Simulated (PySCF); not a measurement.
BCl2, doublet, geometry from GFN2-xTB.

Here is a job for PySCF.
```python
from pyscf import gto, scf, dft

mol = gto.M(
    atom='''
Cl   -1.48182678   -0.13553318   -0.02688284
B    -0.01475540    0.71386629    0.00326913
Cl    1.48616661   -0.07442749    0.02592133
''',
    basis='sto-3g',
    spin=1,
    verbose=4,
)

mf = dft.UKS(mol)
mf.xc = 'pbe'
mf.kernel()
```

Q: What is the computed total energy (PBE/STO-3G run with PySCF)?

A: -934.4490 Eh

Q: Estimate the Mulliken (on the basis functions themselves) charges in atom order that PBE/STO-3G returns for this input.

A: Cl1 -0.10, B2 0.21, Cl3 -0.10

Q: Give the dipole moment at the level PBE/STO-3G.

A: 0.41 D

Q: Give the number of basis functions at the level PBE/STO-3G.

A: 23

Q: Estimate the nuclear repulsion energy that PBE/STO-3G returns for this input.

A: 104.5666 Eh

Q: Estimate the HOMO energy that PBE/STO-3G returns for this input.

A: -3.01 eV

These values belong to the state on which the SCF converged, which isn't shown to be the lowest.
